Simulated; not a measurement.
Mean bond length (Å) of eight silicon and germanium compounds: PBE-D3(BJ) beside B3LYP-D3(BJ), computed with an electronic-structure code for isolated molecules in the bases named; differences from unrounded values. The eight are the first of their class met in an unordered collection, after screening for sound electronic states; none was chosen by its value. Each level has its own optimised geometry.

```tsv
molecule	basis	B3LYP-D3(BJ)	PBE-D3(BJ)	difference
C3H8OSi, SMILES C([SiH2]C)C=O	def2-SVP	1.344	1.352	0.008
B(GeH3)2(H) (BGe2H7), SMILES [GeH3][BH][GeH3]	def2-SVP	1.624	1.630	0.006
CH₅FO₂SSi, SMILES CS[Si](O)(F)O	def2-SVP	1.410	1.419	0.009
Si(OH)2(SH)2 (H₄O₂S₂Si), SMILES O[Si](O)(S)S	def2-SVP	1.530	1.539	0.010
C₂H₈O₂Si, SMILES C[Si@H](O)CO	def2-SVP	1.319	1.328	0.009
C₄H₇ClSi, SMILES [SiH3][C@H]1CC(Cl)=C1	def2-SVP	1.420	1.426	0.007
Si(Cl)(Me)(OH)2 (CH5ClO2Si), SMILES C[Si](O)(O)Cl	def2-SVP	1.387	1.396	0.009
Si(F)(H)2(OAc) (C2H5FO2Si), SMILES CC(=O)O[SiH2]F	def2-SVP	1.364	1.375	0.011
```

PBE-D3(BJ) lies below B3LYP-D3(BJ) in 0 and above it in 8 of the eight; the mean signed difference is 0.009 and the largest 0.011 Å.
